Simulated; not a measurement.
Problem. Valence configurations of Am II (all share [Rn]). Method: scalar-relativistic Kohn-Sham, PBE, spin-polarised, spherical densities, point nucleus; open shells are filled with parallel spins first (spin-orbit coupling, left out, can overturn this in heavy ions); computed with a radial shooting solver on a logarithmic mesh with Libxc functionals. Order these by energy: 5f8; 5f7 6d0.5 7s0.5; 5f7 6d1; 5f5 7s1 7p2; 5f7 7s1; 5f7.5 6d0.5; 5f7 7s0.5 7p0.5; 5f6 7s2; 5f7 7p1; 5f7.5 7s0.5.

Solution. From the lowest, in eV above it: 5f7 7s1 0.000; 5f7 6d0.5 7s0.5 1.115; 5f7.5 7s0.5 1.880; 5f7 7s0.5 7p0.5 2.066; 5f7 6d1 2.259; 5f7.5 6d0.5 3.117; 5f6 7s2 3.356; 5f7 7p1 4.140; 5f8 4.209; 5f5 7s1 7p2 19.076. NIST lists [Rn] 5f7 7s1 as the ground configuration; this level of theory agrees among the configurations tried. The energies are those of spherical high-spin densities, not of single terms.

Run times: 10 timed runs behind this needed 0.5 to 0.56 s of wall time each (median 0.52 s), on one thread (processor not recorded).
